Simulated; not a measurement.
Neutral potassium, configuration [Ar] 4s(up 0.75, down 0.25) (fractional occupations, a model configuration). Calculated with a radial shooting solver on a logarithmic mesh with Libxc functionals: scalar-relativistic Kohn-Sham, PBE, spin-polarised, spherical densities, point nucleus.

X-ray form factor f0, the Fourier transform of the density (f0(0) = 19):

| sin(theta)/lambda (1/angstrom) | f0 (electrons) |
|---|---|
| 0.05 | 18.233 |
| 0.1 | 16.760 |
| 0.15 | 15.247 |
| 0.2 | 13.730 |
| 0.25 | 12.278 |
| 0.3 | 10.993 |
| 0.4 | 9.076 |
| 0.5 | 7.891 |
| 0.6 | 7.117 |
| 0.8 | 5.948 |
| 1 | 4.849 |
| 1.25 | 3.628 |
| 1.5 | 2.723 |
| 2 | 1.752 |

The run behind this took 0.19 s (wall time) on one thread (processor not recorded).
